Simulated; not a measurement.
Reactions of ClFH₃InOSi, SMILES `[F][In]([Cl])[O][SiH3]`.

Isolated molecules relaxed with PBE0-D4/def2-TZVP; ΔE leaves out vibrations. CCSD(T)/CBS adds triple-zeta CCSD(T) − MP2 to the extrapolated MP2 energy (def2 sets, frozen cores). This one scheme is used for every species. DFT in def2-TZVPP. def2 core potentials past Kr. For As, Ga, In, Sn outer-core shells are correlated without core-valence functions, which leaves a few kJ/mol of doubt a bond. Scalar relativity is left out up to krypton. One conformer a species, not always the lowest.

```csv
reaction,ωB97X-V (eV)
`[F][In]([Cl])[O][SiH3]` + `O=C/C=C\O` → `[F][In-]1([Cl])[O]C=CC=[O+]1` + silanol,-1.04
`[F][In]([Cl])[O][SiH3]` + `[NH2][Sn][N]([SiH3])[SiH3]` → `[F][In]([Cl])[N]([SiH3])[SiH3]` + `[NH2][Sn][O][SiH3]`,-0.27
`[F][In]([Cl])[O][SiH3]` + `C[N](C)[Ga]([NH2])[SH]` → `[NH2][In]([Cl])[O][SiH3]` + `C[N](C)[Ga]([F])[SH]`,-0.26
`[F][In]([Cl])[O][SiH3]` + `C=[CH][GaH][F]` → `C=[CH][In]([F])[Cl]` + `[F][GaH][O][SiH3]`,-0.48
`[F][In]([Cl])[O][SiH3]` + `S[Si]Cl` → `[F][In]([Cl])[Cl]` + `[SiH3]O[Si]S`,-0.83
`[F][In]([Cl])[O][SiH3]` + `CC[AsH][SiH3]` → `[SiH3]C[AsH][SiH3]` + `C[O][In]([F])[Cl]`,1.58
```

Question: Give the CCSD(T)/CBS values in the same order. (Best estimate.)

Answer: Computed: -1.07, -0.26, -0.24, -0.44, -0.76, 1.64 eV.

Largest T1 diagnostic: 0.018, for `O=C/C=C\O`.

Wall-clock times of runs on species here: PBE0-D4/def2-TZVP vibrational analysis (16 runs), 4.3 s to 3.5 min each. They ran on 2 to 4 threads of various AMD EPYC, Arm Neoverse and Intel Xeon processors (where recorded), plus one NVIDIA H100 GPU for 3 of the runs. Some shared hosts and GPUs; development build.
